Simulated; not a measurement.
Cu3+, configuration [Ne] 3s1.75 3p6 3d8 4s0.25 (fractional occupations, a model configuration).

Method: non-relativistic Kohn-Sham, PBEsol, spin-polarised, spherical densities, point nucleus; open shells are filled with parallel spins first; computed with a radial shooting solver on a logarithmic mesh with Libxc functionals.

Energy parts (hartree):
| part | energy |
|---|---|
| total | -1635.36441 |
| kinetic | 1634.12935 |
| electron-nucleus | -3870.65336 |
| Hartree | 665.28062 |
| exchange-correlation | -64.12103 |

Orbitals (lengths in bohr, moments of r in powers of bohr; <r^-3> diverges for s and p1/2):
orbital  occ.  eigenvalue (hartree)  <r^-3>
1s up       1             -322.9862       -
1s down     1             -322.9789       -
2s up       1             -40.05691       -
2s down     1             -39.99976       -
2p up       3             -35.35312   672.7
2p down     3             -35.30907   673.8
3s up       1              -5.89800       -
3s down  0.75              -5.79059       -
3p up       3              -4.42604   88.40
3p down     3              -4.32036   87.57
3d up       5              -1.93745   9.388
3d down     3              -1.83603   9.221
4s up    0.25              -1.29017       -
4s down     0              -1.24573       -

The highest occupied level is 4s up at -35.107 eV. The density falls to 0.001 e/bohr^3 at r = 2.84 bohr. Summed over all electrons, <r^2> = 13.67 bohr^2, which gives a Langevin (diamagnetic) susceptibility term of -10.8 x 10^-6 cm^3/mol. The electron density at the nucleus is 1.659e+04 e/bohr^3. Virial ratio -V/T = 2.00076.

Cost: the calculation behind this took 0.15 s (wall time) on one thread (processor not recorded).
